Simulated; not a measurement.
A set of 12 reactions (redistribution), with CCSD(T)/CBS values in kJ/mol:

```json
{"reaction": "`[SiH3][O][Ga]([Br])[Br]` + `[NH2][Sn][NH2]` → `[NH2][Ga]([Br])[Br]` + `[NH2][Sn][O][SiH3]`", "ΔE": "-35.6"}
{"reaction": "`[F][Zr]([F])([F])[I]` + `[F][Al]([F])[I]` → `[F][Zr]([F])([I])[I]` + `[F][Al]([F])[F]`", "ΔE": "-7.0"}
{"reaction": "`[OH][GeH2][SiH](O)O` + `C=C[SiH](C)S` → `C=C[SiH](O)[GeH2][OH]` + `C[SiH](O)S`", "ΔE": "3.6"}
{"reaction": "`ClC[SiH2][SnH3]` + `Cl[SiH2]Br` → `ClC[SiH2]Br` + `Cl[SiH2][SnH3]`", "ΔE": "5.2"}
{"reaction": "`N[SiH](O)[SiH2]F` + `C[SiH2]CF` → `N[SiH](O)F` + `C[SiH2]C[SiH2]F`", "ΔE": "-315.5"}
{"reaction": "`C[O][Al]([OH])[SH]` + `[OH][Ge][Cl]` → `[OH][Al]([SH])[Cl]` + `C[O][Ge][OH]`", "ΔE": "0.3"}
{"reaction": "`C[SiH2][Se][Se]C` + `[F][Al]([F])[SiH3]` → `C[SiH2][Al]([F])[F]` + `C[Se][Se][SiH3]`", "ΔE": "11.7"}
{"reaction": "`NB(F)[O][GeH3]` + `ClC1O[SiH2]O1` → `NB(Cl)[O][GeH3]` + `FC1O[SiH2]O1`", "ΔE": "38.3"}
{"reaction": "`NCB(O)Cl` + `CB(Cl)Cl` → `OB(Cl)Cl` + `CB(Cl)CN`", "ΔE": "3.3"}
{"reaction": "`C[O][Al]([OH])[SH]` + `CSB(C)Br` → `C[O][Al]([SH])[Br]` + `CSB(C)O`", "ΔE": "-63.7"}
{"reaction": "`[NH2][AlH][BH]F` + `[F][GeH2][CH2][SiH3]` → `[NH2][AlH][GeH2][F]` + `FBC[SiH3]`", "ΔE": "-89.7"}
{"reaction": "`[CH3][Ga]([SH])[CH2]F` + `[SiH3]/C=C/[SiH3]` → `[CH3][Ga]([SiH3])[SH]` + `FC/C=C/[SiH3]`", "ΔE": "-28.2"}
```

Computed with an electronic-structure code on PBE0-D4/def2-TZVP structures; ΔE is electronic, products minus reactants. CCSD(T)/CBS adds triple-zeta CCSD(T) − MP2 to the extrapolated MP2 energy (def2 sets, frozen cores). This one scheme is used for every species. Double bonds are as drawn, so ΔE can hold a change between cis and trans. DFT in def2-TZVPP. B3LYP here is the variant with VWN-RPA as its local correlation; programs differ in this. def2 core potentials past Kr. For Br, Ga, Ge, I, Se, Sn, Zr outer-core shells are correlated without core-valence functions, which leaves a few kJ/mol of doubt a bond. Scalar relativity is left out up to krypton. One conformer a species, not always the lowest.

Problem. Give the mean, mean absolute and largest difference (level minus CCSD(T)/CBS, kJ/mol) for: PBE-D4, r2SCAN-D4, PBE0-D4, B3LYP-D4, ωB97X-V, ωB97M-V, B2PLYP, PBE, PBE0, CCSD(T)/def2-TZVPP, HF/def2-QZVPP, MP2/def2-QZVPP, MP2/CBS(def2), CCSD/CBS(def2). (Best estimate.)

Solution. Computed: 
| level | mean | mean absolute | largest |
| --- | --- | --- | --- |
| PBE-D4 | 2.5 | 7.7 | 38.7 |
| r2SCAN-D4 | -0.4 | 4.8 | -13.4 |
| PBE0-D4 | 0.5 | 6.6 | 22.3 |
| B3LYP-D4 | 1.7 | 4.8 | 19.0 |
| ωB97X-V | 1.6 | 5.2 | 18.9 |
| ωB97M-V | 0.5 | 3.8 | 14.4 |
| B2PLYP | 0.5 | 3.0 | 7.6 |
| PBE | 2.6 | 8.6 | 41.2 |
| PBE0 | 0.5 | 7.5 | 24.3 |
| CCSD(T)/def2-TZVPP | 0.2 | 1.5 | 6.6 |
| HF/def2-QZVPP | -1.1 | 5.9 | -19.0 |
| MP2/def2-QZVPP | -1.4 | 3.9 | -18.1 |
| MP2/CBS(def2) | -1.4 | 3.8 | -18.1 |
| CCSD/CBS(def2) | -0.1 | 1.0 | 3.1 |

The largest T1 diagnostic in the set is 0.016, for `[NH2][Sn][O][SiH3]` (customary mark 0.02).

CCSD(T)/CBS is a level of theory with its own doubt, and the functionals carry their triple-zeta basis error, so these figures describe this set and don't rank the functionals.

Wall-clock times of runs on species here (4 to 14 atoms): PBE-D4/def2-TZVPP single point (47 runs), 0.35 to 6 s each on 2 to 4 threads, plus one NVIDIA H100 GPU for 2 of the runs; B3LYP-D4/def2-TZVPP single point (47 runs), 0.45 to 17 s each on 2 to 4 threads, plus one NVIDIA H100 GPU for 2 of the runs; wB97X-V/def2-TZVPP single point (47 runs), 0.75 to 25 s each on 2 to 4 threads, plus one NVIDIA H100 GPU for 2 of the runs; CCSD(T)/def2-QZVPP single point (6 runs), 6 s to 1.9 min each on 2 to 4 threads, plus one NVIDIA H100 GPU for 5 of the runs; PBE0-D4/def2-TZVP relaxation (47 runs), 1.9 to 68 s each on 2 to 4 threads, plus one NVIDIA H100 GPU for 5 of the runs; PBE0-D4/def2-TZVP vibrational analysis (33 runs), 38 s to 6.3 min each on 2 to 4 threads, plus one NVIDIA H100 GPU for 3 of the runs. They ran on various AMD EPYC, Arm Neoverse and Intel Xeon processors (where recorded). Some hosts and some GPUs were shared, and the program was a development build.
